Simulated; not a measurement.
`C[O][ZnH]` + CH₃SH → `C[S][ZnH]` + CH₃OH at 600 K and 1 bar (ligand exchange at a Zn–O bond).

Isolated molecules relaxed with PBE0-D4/def2-TZVP; ΔE leaves out vibrations. CCSD(T)/CBS is the MP2 limit (def2-TZVPP, def2-QZVPP) plus CCSD(T) − MP2 in def2-TZVPP, frozen cores. This one scheme is used for every species. Scalar relativity is left out up to krypton.

```csv
species,CCSD(T)/CBS energy (Eh),H − E (kJ/mol),S (J/(mol·K))
`C[O][ZnH]`,-1893.99751,165.3,357.2
CH₃SH,-438.22835,152.3,296.8
`C[S][ZnH]`,-2216.62619,161.9,375.7
CH₃OH,-115.61712,163.6,277.3
```

H − E and S are ideal-gas, rigid-rotor, harmonic terms from PBE0-D4/def2-TZVP. 1 Eh = 2625.50 kJ/mol, R = 8.31446 J/(mol·K).

By hand: ΔE, ΔH, ΔS and ΔG.

ΔE = (-2216.62619) + (-115.61712) − (-1893.99751) − (-438.22835) = -0.01745 Eh = -45.8 kJ/mol. Δ(H − E) = 161.9 + 163.6 − 165.3 − 152.3 = 7.9, so ΔH = -37.9 kJ/mol. ΔS = 375.7 + 277.3 − 357.2 − 296.8 = -1.0 J/(mol·K). ΔG = -37.9 − 600 × (-1.0)/1000 = -37.3 kJ/mol.

By hand: the equilibrium constant, and the temperature at which ΔG would vanish if ΔH and ΔS stayed fixed.

log₁₀ K = −ΔG/(RT ln 10) = 3.2. ΔG = 0 at ΔH/ΔS = 37900 K, far beyond where these terms or the molecules hold.

The number of gas molecules stays the same, so ΔS is small and ΔH decides. A doubt of 5 kJ/mol in ΔE shifts log₁₀ K by 0.4 here. These are equilibria of isolated gas molecules and say nothing of rates. Largest T1 diagnostic: 0.017 (customary marks: 0.02 for closed shells, 0.045 for open ones).

Wall-clock times of runs on species here (6 to 7 atoms): PBE0-D4/def2-TZVPP single point (4 runs), 0.35 to 2 s each; CCSD(T)/def2-TZVPP single point (2 runs), 1.4 to 6.5 s each; PBE0-D4/def2-TZVP vibrational analysis (4 runs), 7.5 to 59 s each; CCSD(T)/def2-QZVPP single point (2 runs), 14 to 87 s each. They ran on 2 to 4 threads of various AMD EPYC, Arm Neoverse and Intel Xeon processors (where recorded). Some hosts were shared with other jobs. The program was a development build.
